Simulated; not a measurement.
One change: `C[SiH]([SiH3])BN` becomes `C[SiH]([SiH3])[SeH]`.

PBE0-D4/def2-TZVP geometries, multiplicity 1. Each molecule was computed in one conformer, which needn't be the lowest.

Scalar relativity is left out up to krypton. Spin–orbit coupling is left out; it splits and shifts lone-pair levels of the heavy atoms by tenths of an eV.

```csv
property,`C[SiH]([SiH3])BN`
LUMO energy (ωB97M-V/def2-TZVPP) / eV,1.12
HOMO–LUMO gap (B3LYP/def2-TZVPP) / eV,6.24
HOMO–LUMO gap (ωB97M-V/def2-TZVPP) / eV,10.47
HOMO energy (ωB97M-V/def2-TZVPP) / eV,-9.35
HOMO energy (PBE0/def2-TZVPP) / eV,-7.31
HOMO–LUMO gap (PBE0/def2-TZVPP) / eV,6.60
```

**Question.** Give the same properties after the change, and the shifts. (Estimate.)

**Answer.** Computed: 
```csv
property,`C[SiH]([SiH3])[SeH]`,shift
LUMO energy (ωB97M-V/def2-TZVPP) / eV,1.35,0.23
HOMO–LUMO gap (B3LYP/def2-TZVPP) / eV,6.03,-0.21
HOMO–LUMO gap (ωB97M-V/def2-TZVPP) / eV,10.28,-0.19
HOMO energy (ωB97M-V/def2-TZVPP) / eV,-8.94,0.41
HOMO energy (PBE0/def2-TZVPP) / eV,-6.83,0.48
HOMO–LUMO gap (PBE0/def2-TZVPP) / eV,6.44,-0.16
```

With PBE0 the HOMO rises by 0.48 eV and the LUMO rises by 0.32 eV, so the gap narrows by about 0.16 eV. PBE moves the HOMO by 0.47 eV and ωB97M-V by 0.41 eV.

B3LYP here is the variant with VWN-RPA as its local correlation; programs differ in this.

Positive LUMOs are unbound, so they and the gaps depend on the basis.

Wall-clock times of runs on species here (12 to 15 atoms): PBE0-D4/def2-TZVPP single point (2 runs), 4 to 4.9 s each; wB97M-V/def2-TZVPP single point (2 runs), 16 to 17 s each; PBE0-D4/def2-TZVP relaxation (2 runs), 26 to 38 s each. They ran on 4 threads of Arm Neoverse V1 or Arm Neoverse V2. The hosts were shared, so the times are rough. The program was a development build.
